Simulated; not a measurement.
Reactions of `CNCN`.

Calculated with an electronic-structure code (gas phase, PBE0-D4/def2-TZVP geometries, no zero-point term in ΔE). CCSD(T)/CBS is the MP2 limit (def2-TZVPP, def2-QZVPP) plus CCSD(T) − MP2 in def2-TZVPP, frozen cores. This one scheme is used for every species. DFT in def2-TZVPP. For Ge, Se outer-core shells are correlated without core-valence functions, which leaves a few kJ/mol of doubt a bond. Scalar relativity is left out up to krypton. Each species was taken in one conformer, which may not be the lowest.

| reaction | CCSD(T)/CBS(def2) (kcal/mol) |
| --- | --- |
| `CNCN` + `CO[SiH2]N` → `CN[SiH2]OC` + `NCN` | 3.1 |
| `CNCN` + `O[Si](O)(F)F` → `CO[Si](O)(F)F` + `NCN` | ? |
| `CNCN` + H₂Se → `CNC[SeH]` + NH₃ | -3.8 |
| `CNCN` + `BS` → `BSCN` + CH₃NH₂ | -0.2 |
| `CNCN` + `[NH2][GeH3]` → `N[CH2][GeH2][NH2]` + CH₃NH₂ | -6.0 |
| `CNCN` + `[SiH3]Cl` → `CNC[SiH2]Cl` + NH₃ | ? |

Task: Fill in the missing values. (Estimate.)

Result: the program gave: `CNCN` + `O[Si](O)(F)F` → `CO[Si](O)(F)F` + `NCN`: +6.6 kcal/mol; `CNCN` + `[SiH3]Cl` → `CNC[SiH2]Cl` + NH₃: -11.7 kcal/mol.

Largest T1 diagnostic: 0.015, for `BS`.

Wall-clock times of runs on species here: PBE0-D4/def2-TZVP vibrational analysis (11 runs), 4.5 s to 2.9 min each. They ran on 2 to 4 threads of various AMD EPYC and Arm Neoverse processors (where recorded). Some shared hosts; development build.
